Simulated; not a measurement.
Values are calculated unless marked as measured or tabulated.
Sg6+, 100 electrons, occupied as [Rn] 5f14. Code: a radial shooting solver on a logarithmic mesh with Libxc functionals. Model: Dirac Kohn-Sham, PBE, spin-unpolarised, spherical densities, finite nucleus; Fermi nuclear charge, rms radius 5.97 fm (estimated from 0.836 A^(1/3) + 0.57 fm).

Unscreened Slater integrals over Kohn-Sham orbitals (eV). Large and small components are both included. Empty in this configuration: 6d3/2.

\begin{tabular}{lr}
integral & value \\ \hline
F0(5f7/2,5f7/2) & 28.539 \\
F2(5f7/2,5f7/2) & 14.416 \\
F4(5f7/2,5f7/2) & 9.5310 \\
F6(5f7/2,5f7/2) & 7.0470 \\
F0(5f7/2,5f5/2) & 28.888 \\
F2(5f7/2,5f5/2) & 14.587 \\
F4(5f7/2,5f5/2) & 9.6460 \\
G2(5f7/2,5f5/2) & 14.553 \\
G4(5f7/2,5f5/2) & 9.6272 \\
G6(5f7/2,5f5/2) & 7.1203 \\
F0(5f7/2,6p3/2) & 20.702 \\
F2(5f7/2,6p3/2) & 8.4808 \\
G2(5f7/2,6p3/2) & 4.4107 \\
G4(5f7/2,6p3/2) & 3.4528 \\
F0(5f7/2,6p1/2) & 23.536 \\
G4(5f7/2,6p1/2) & 5.4016 \\
F0(5f7/2,6d3/2) & 17.388 \\
F2(5f7/2,6d3/2) & 5.9069 \\
G3(5f7/2,6d3/2) & 2.2141 \\
G5(5f7/2,6d3/2) & 1.7433 \\
F0(5f5/2,5f5/2) & 29.250 \\
F2(5f5/2,5f5/2) & 14.777 \\
F4(5f5/2,5f5/2) & 9.7781 \\
F0(5f5/2,6p3/2) & 20.812 \\
F2(5f5/2,6p3/2) & 8.3552 \\
G2(5f5/2,6p3/2) & 4.1574 \\
G4(5f5/2,6p3/2) & 3.2852 \\
F0(5f5/2,6p1/2) & 23.703 \\
G2(5f5/2,6p1/2) & 6.9598 \\
F0(5f5/2,6d3/2) & 17.452 \\
F2(5f5/2,6d3/2) & 5.7810 \\
G1(5f5/2,6d3/2) & 2.4334 \\
G3(5f5/2,6d3/2) & 2.0798 \\
F0(6p3/2,6p3/2) & 17.790 \\
F2(6p3/2,6p3/2) & 9.8334 \\
F0(6p3/2,6p1/2) & 19.145 \\
G2(6p3/2,6p1/2) & 9.3661 \\
F0(6p3/2,6d3/2) & 15.720 \\
F2(6p3/2,6d3/2) & 8.2786 \\
G1(6p3/2,6d3/2) & 9.9792 \\
G3(6p3/2,6d3/2) & 6.3260 \\
F0(6p1/2,6p1/2) & 21.084 \\
F0(6p1/2,6d3/2) & 16.513 \\
G1(6p1/2,6d3/2) & 7.5637 \\
F0(6d3/2,6d3/2) & 14.344 \\
F2(6d3/2,6d3/2) & 7.8683 \\
\end{tabular}

Timing: the calculation behind this took 0.27 s of wall time on one thread (processor not recorded).
